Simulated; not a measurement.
Geometry (Å), basis def2-TZVP:
```xyz
3

Sb    -0.01603    -0.01948     0.03811
H     -0.53321     1.26927    -0.97307
H      1.35060    -0.27587    -0.97057
```

Output of a run of the program:

```
WARN dft: RAYON_NUM_THREADS=1 ignored (pool sized by the plan → 1); use --threads N
Functional definition: wB97X-V
integrals: 0.02 GiB planned
524 factors; their error is unknown
integrals: 0.05 GiB planned
135 factors; integrals over basis functions are off by at most 8.7e-6 eV
mean field: 0.26 GiB planned
mean field evaluation 1: about -6568.4100 eV, gradient 3.8e0 eV
mean field evaluation 2: about -6568.5458 eV, gradient 1.4e0 eV
mean field evaluation 4: about -6568.5620 eV, gradient 1.0e-1 eV
mean field evaluation 8: about -6568.6849 eV, gradient 2.8e-2 eV
mean field evaluation 16: about -6568.6849 eV, gradient 4.3e-5 eV
mean field -6568.68493584 eV, -241.3947189775 hartree, gradient 4.3e-5 eV, S^2 0.753636; 0 other end points of the search recorded, 0 dependent functions left out
the calculation of the forces begins
reference -6568.68493521 eV, -241.3947189544 hartree; 13, 12 occupied and 49, 50 virtual orbitals, 524 factors
relax step   1: F+E_penalty+E_count = -6568.68493584 eV  Δ(F+E_penalty+E_count) = +0.000e0 eV  max|allowed force component| = 2.703e-1 eV/Å  Δτ_max = 0.0000 Å  (32 SCF iters, accepted)
these checks for a lower state are left out or cut short: starts, cluster_reference, orbital_swaps, neighbouring_geometries, increment
integrals: 0.02 GiB planned
524 factors; their error is unknown
integrals: 0.05 GiB planned
135 factors; integrals over basis functions are off by at most 8.5e-6 eV
mean field: 0.26 GiB planned
mean field -6568.68637762 eV, -241.3947719619 hartree, gradient 2.3e-5 eV, S^2 0.753619; 0 other end points of the search recorded, 0 dependent functions left out
the calculation of the forces begins
reference -6568.68637700 eV, -241.3947719391 hartree; 13, 12 occupied and 49, 50 virtual orbitals, 524 factors
relax step   2: F+E_penalty+E_count = -6568.68637762 eV  Δ(F+E_penalty+E_count) = -1.442e-3 eV  max|allowed force component| = 2.099e-1 eV/Å  Δτ_max = 0.0219 Å  (33 SCF iters, accepted)
these checks for a lower state are left out or cut short: starts, cluster_reference, orbital_swaps, neighbouring_geometries, increment
integrals: 0.02 GiB planned
524 factors; their error is unknown
integrals: 0.05 GiB planned
135 factors; integrals over basis functions are off by at most 8.6e-6 eV
mean field: 0.26 GiB planned
mean field evaluation 32: about -6568.6883 eV, gradient 2.4e-5 eV
mean field -6568.68825430 eV, -241.3948409286 hartree, gradient 2.4e-5 eV, S^2 0.753624; 0 other end points of the search recorded, 0 dependent functions left out
the calculation of the forces begins
reference -6568.68825368 eV, -241.3948409057 hartree; 13, 12 occupied and 49, 50 virtual orbitals, 524 factors
relax step   3: F+E_penalty+E_count = -6568.68825430 eV  Δ(F+E_penalty+E_count) = -1.877e-3 eV  max|allowed force component| = 7.940e-3 eV/Å  Δτ_max = 0.0118 Å  (35 SCF iters, accepted)
these checks for a lower state are left out or cut short: starts, cluster_reference, orbital_swaps, neighbouring_geometries, increment
integrals: 0.02 GiB planned
524 factors; their error is unknown
integrals: 0.05 GiB planned
135 factors; integrals over basis functions are off by at most 8.6e-6 eV
mean field: 0.26 GiB planned
mean field -6568.68826681 eV, -241.3948413886 hartree, gradient 2.3e-5 eV, S^2 0.753625; 0 other end points of the search recorded, 0 dependent functions left out
the calculation of the forces begins
reference -6568.68826619 eV, -241.3948413657 hartree; 13, 12 occupied and 49, 50 virtual orbitals, 524 factors
relax step   4: F+E_penalty+E_count = -6568.68826681 eV  Δ(F+E_penalty+E_count) = -1.252e-5 eV  max|allowed force component| = 1.393e-3 eV/Å  Δτ_max = 0.0019 Å  (35 SCF iters, accepted)
integrals: 0.02 GiB planned
524 factors; their error is unknown
integrals: 0.05 GiB planned
135 factors; integrals over basis functions are off by at most 8.6e-6 eV
mean field: 0.26 GiB planned
mean field evaluation 64: about -6568.6883 eV, gradient 3.6e-5 eV
mean field -6568.68826681 eV, -241.3948413886 hartree, gradient 2.3e-5 eV, S^2 0.753625; 1 other end points of the search recorded, 0 dependent functions left out
the calculation of the forces begins
reference -6568.68826619 eV, -241.3948413657 hartree; 13, 12 occupied and 49, 50 virtual orbitals, 524 factors
Total energy: -6568.68826619 eV, -241.3948413657 hartree
Atom 0 at    -0.012231    -0.014865     0.029084 Å, force     0.000220     0.000267    -0.000522 eV/Å
Atom 1 at    -0.531419     1.263941    -0.968554 Å, force     0.001173    -0.001186     0.000263 eV/Å
Atom 2 at     1.345019    -0.275150    -0.966057 Å, force    -0.001393     0.000919     0.000259 eV/Å
Dipole moment:    -0.017703    -0.021514     0.042094 e Å
```

**Question.** Write an input that produces this run.

**Answer.** Several could match; the one computed here: 
Input:
```yaml
crystal:
  periodic: [false, false, false]
  atoms:
    - {symbol: Sb, position_ang: [-0.01602737, -0.01947852, 0.03811055]}
    - {symbol: H, position_ang: [-0.53320809, 1.26927154, -0.97307230]}
    - {symbol: H, position_ang: [1.35060378, -0.27586713, -0.97056559]}
basis:
  gaussian:
    orbitals: def2-TZVP
hamiltonian:
  xc: {name: wB97X-V}
magnetization: {spin_polarized: true, initial_magnetization: 1}
relax: {f_tol: 0.003, max_steps: 100}
```
